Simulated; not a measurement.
Es V, 95 electrons, occupied as [Rn] 5f9. Calculated with a radial shooting solver on a logarithmic mesh with Libxc functionals: scalar-relativistic Kohn-Sham, Slater X-alpha with alpha = 0.676, spin-polarised, spherical densities, finite nucleus; open shells are filled with parallel spins first (spin-orbit coupling, left out, can overturn this in heavy ions); Fermi nuclear charge, rms radius 5.85 fm (estimated from 0.836 A^(1/3) + 0.57 fm).

Unscreened Slater integrals over Kohn-Sham orbitals (cm^-1). They are taken over the spin-up orbitals.

\begin{tabular}{lr}
integral & value \\ \hline
F0(5f,5f) & 190320 \\
F2(5f,5f) & 95439 \\
F4(5f,5f) & 62642 \\
F6(5f,5f) & 46113 \\
F0(5f,6p) & 147810 \\
F2(5f,6p) & 64516 \\
G2(5f,6p) & 39645 \\
G4(5f,6p) & 29871 \\
F0(5f,6s) & 170080 \\
G3(5f,6s) & 51693 \\
F0(6p,6p) & 129690 \\
F2(6p,6p) & 71281 \\
F0(6p,6s) & 141340 \\
G1(6p,6s) & 87274 \\
F0(6s,6s) & 158720 \\
\end{tabular}

Derived for the open shells (J is the average intra-shell exchange parameter used in DFT+U). 5f: F4/F2 = 0.656, F6/F2 = 0.483, J = (286 F2 + 195 F4 + 250 F6)/6435 = 7931 cm^-1.

The calculation behind this took 0.42 s (wall time) on one thread (processor not recorded).
